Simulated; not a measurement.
Es4+, configuration [Rn] 5f9 (the NIST ground configuration).

Method: Dirac Kohn-Sham, LDA (Slater exchange, Perdew-Zunger correlation), spin-unpolarised, spherical densities, finite nucleus; open shells fill j = l - 1/2 first; Fermi nuclear charge, rms radius 5.85 fm (estimated from 0.836 A^(1/3) + 0.57 fm); computed with a radial shooting solver on a logarithmic mesh with Libxc functionals.

Energy parts (hartree):
| part | energy |
|---|---|
| total | -33950.0626 |
| kinetic | 43372.6810 |
| electron-nucleus | -89163.9721 |
| Hartree | 12372.9290 |
| exchange-correlation | -531.7004 |

Orbitals (lengths in bohr, moments of r in powers of bohr; <r^-3> diverges for s and p1/2):
orbital  occ.  eigenvalue (hartree)      <r>   <1/r>  <r^-3>  small-component weight
1s1/2       2             -5091.072  0.01221   140.4       -                1.51e-01
2s1/2       2             -979.8463  0.05035   36.15       -                3.62e-02
2p1/2       2             -949.0162  0.04026   36.22       -                3.65e-02
2p3/2       4             -745.3128  0.05149   24.82   46260                2.98e-02
3s1/2       2             -254.2858   0.1316   13.03       -                1.26e-02
3p1/2       2             -239.8275   0.1229   12.97       -                1.26e-02
3p3/2       4             -192.0024   0.1430   9.936   11850                1.06e-02
3d3/2       4             -169.0506   0.1227   9.843    2126                1.05e-02
3d5/2       6             -159.7817   0.1285   9.282    1562                1.00e-02
4s1/2       2             -68.68922   0.2841   5.596       -                4.70e-03
4p1/2       2             -61.95707   0.2809   5.495       -                4.60e-03
4p3/2       4             -49.02314   0.3195   4.452    3256                3.84e-03
4d3/2       4             -38.32490   0.3134   4.281   557.6                3.62e-03
4d5/2       6             -36.01486   0.3245   4.083   397.2                3.45e-03
4f5/2       6             -21.90527   0.3076   3.843   102.6                3.11e-03
4f7/2       8             -21.26754   0.3129   3.769   94.97                3.04e-03
5s1/2       2             -17.06257   0.5780   2.543       -                1.63e-03
5p1/2       2             -14.28486   0.5954   2.433       -                1.53e-03
5p3/2       4             -10.93708   0.6763   2.034   838.2                1.24e-03
5d3/2       4              -6.85099   0.7396   1.818   123.0                1.03e-03
5d5/2       6              -6.35177   0.7670   1.739   86.02                9.64e-04
6s1/2       2              -3.75455    1.250   1.081       -                4.13e-04
6p1/2       2              -2.89542    1.371  0.9731       -                3.41e-04
6p3/2       4              -2.31339    1.592  0.8118   139.6                2.53e-04
5f5/2       6              -1.87495    1.043   1.263   12.52                5.42e-04
5f7/2       3              -1.80066    1.069   1.230   11.31                5.19e-04
6d3/2       0              -1.32638    2.075  0.6087   13.18                1.44e-04
6d5/2       0              -1.27351    2.153  0.5842   9.139                1.34e-04
7s1/2       0              -1.24205    2.729  0.4717       -                9.81e-05
7p1/2       0              -1.00837    3.070  0.4193       -                8.07e-05
7p3/2       0              -0.88414    3.441  0.3723   31.97                6.79e-05
6f5/2       0              -0.57917    3.786  0.3302  0.8156                4.98e-05
6f7/2       0              -0.57426    3.830  0.3275  0.7805                4.98e-05

The highest occupied level is 5f7/2 at -48.998 eV. The density falls to 0.001 e/bohr^3 at r = 3.20 bohr. Summed over all electrons, <r^2> = 44.94 bohr^2, which gives a Langevin (diamagnetic) susceptibility term of -35.6 x 10^-6 cm^3/mol.

Cost: the run behind this needed 0.31 s of wall time on one thread of Intel Xeon Platinum 8259CL. The host was shared, so the time is rough.
